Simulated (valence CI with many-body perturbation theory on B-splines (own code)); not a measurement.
**Level structure of Rg⁴⁰⁺**

Calculated by relativistic CI+MBPT: three valence electrons over a frozen Dirac-Fock core [Xe] 4f14, radial functions for each j: 7 s, 7 p, 8 d, 6 f, 4 g, 1 h, with the one-electron correlation potential Σ1, the two-electron term Σ2, the three-electron term Σ3, Breit, model QED; selected CI, second order for the rest, scaled by the run's own slope (own B-spline code, finite nucleus).

No measured spectrum was set against this ion. As an estimate, large intervals hold to a few tenths of a per cent, small ones and those within an open d or f shell to about a per cent. Only levels of the ground parity were solved; by the run's estimate the other parity begins above the list, which can be wrong where configurations are misplaced. The start configuration was taken from a lighter ion of the sequence.

Levels 1 to 19 of 19, with energies above the lowest level, (5d3/2^3) J=3/2. "Leading %" is the weight of the configuration and term that name the level; weights of strongly mixed levels are sums over their largest components and can fall short, so below about 35 % the name and the second component can differ from the true leading terms, or belong to a minority configuration. In the jj column 3d3/2^4 stands for four electrons in 3d with j = 3/2. Lifetimes count E1, E2, E3, M1 and M2 decay at the calculated energies, and are blank where another channel may lead or the interval is too uncertain; long ones can be off by a factor of two.

```tsv
No.	Configuration	Term	J	E (cm⁻¹)	Leading %	Lifetime	g	Leading jj
1	5d3	2D	3/2	0	42		0.755	5d3/2^3 (99 %)
2	5d3	4F	5/2	287490	79	1.93 μs	1.063	5d3/2^2 5d5/2 (100 %)
3	5d3	4P	3/2	300830	38	2.48 μs	1.161	5d3/2^2 5d5/2 (100 %)
4	5d3	4P	1/2	315320	56	6.54 μs	1.786	5d3/2^2 5d5/2 (100 %)
5	5d3	2H	9/2	315350	49	8930 s	1.029	5d3/2^2 5d5/2 (100 %)
6	5d3	2G	7/2	315850	50	579 μs	1.036	5d3/2^2 5d5/2 (99 %)
7	5d3	2D	5/2	376320	50	25.5 μs	1.211	5d3/2^2 5d5/2 (99 %)
8	5d3	4F	7/2	597890	72	1.13 μs	1.142	5d3/2 5d5/2^2 (100 %)
9	5d3	4F	9/2	612300	48	1.91 μs	1.134	5d3/2 5d5/2^2 (99 %)
10	5d3	4P	3/2	621770	40	1.03 μs	1.103	5d3/2 5d5/2^2 (100 %)
11	5d3	2P	1/2	629500	56	1.51 μs	1.543	5d3/2 5d5/2^2 (100 %)
12	5d3	4P	5/2	630260	48	1.77 μs	1.336	5d3/2 5d5/2^2 (99 %)
13	5d3	2H	11/2	636820	100	4.96 μs	1.087	5d3/2 5d5/2^2 (100 %)
14	5d3	2F	7/2	656730	74	3.90 μs	1.080	5d3/2 5d5/2^2 (99 %)
15	5d3	2F	5/2	657010	44	3.08 μs	1.077	5d3/2 5d5/2^2 (99 %)
16	5d3	2D	3/2	708460	84	2.25 μs	0.855	5d3/2 5d5/2^2 (99 %)
17	5d3	2G	9/2	922540	47	993 ns	1.179	5d5/2^3 (100 %)
18	5d3	2P	3/2	953940	45	958 ns	1.172	5d5/2^3 (99 %)
19	5d3	2D	5/2	979940	57	853 ns	1.180	5d5/2^3 (99 %)
```

The ionisation energy to 5d2 3F_2 of the next ion comes out as 1474.1 eV. All 19 levels together are meant to be complete up to 1019100 cm⁻¹.

Time and hardware: the run behind this needed 62 s of wall time on one thread of Arm Neoverse V1. The host was shared with other jobs, which can slow a run.
